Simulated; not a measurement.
The numbers below are computed, except where a source is named.
Bi+, configuration [Hg] 6p2. Level of theory: Dirac Kohn-Sham, HCTH/407, spin-unpolarised, spherical densities, point nucleus; open shells fill j = l - 1/2 first (a radial shooting solver on a logarithmic mesh with Libxc functionals).

Normalised radial functions P(r) = r R(r) (large component), r in bohr:

| r | 4f7/2 |
|---|---|
| 0.002409 | 0.0000 |
| 0.003831 | 0.0000 |
| 0.006045 | 0.0000 |
| 0.009614 | 0.0001 |
| 0.01529 | 0.0008 |
| 0.02412 | 0.0042 |
| 0.03837 | 0.0200 |
| 0.06102 | 0.0840 |
| 0.09627 | 0.2836 |
| 0.1531 | 0.7441 |
| 0.2435 | 1.3478 |
| 0.3842 | 1.5293 |
| 0.6111 | 1.0032 |
| 0.9718 | 0.3389 |
| 1.533 | 0.0501 |
| 2.439 | 0.0022 |
| 3.878 | 0.0000 |
| 6.119 | 0.0000 |
| 9.732 | 0.0000 |

4f7/2: eigenvalue -159.35 eV, 0 radial nodes, <r> = 0.443 bohr, 90 % of the charge inside 0.700 bohr.

The calculation behind this took 0.19 s of wall time on one thread (processor not recorded).
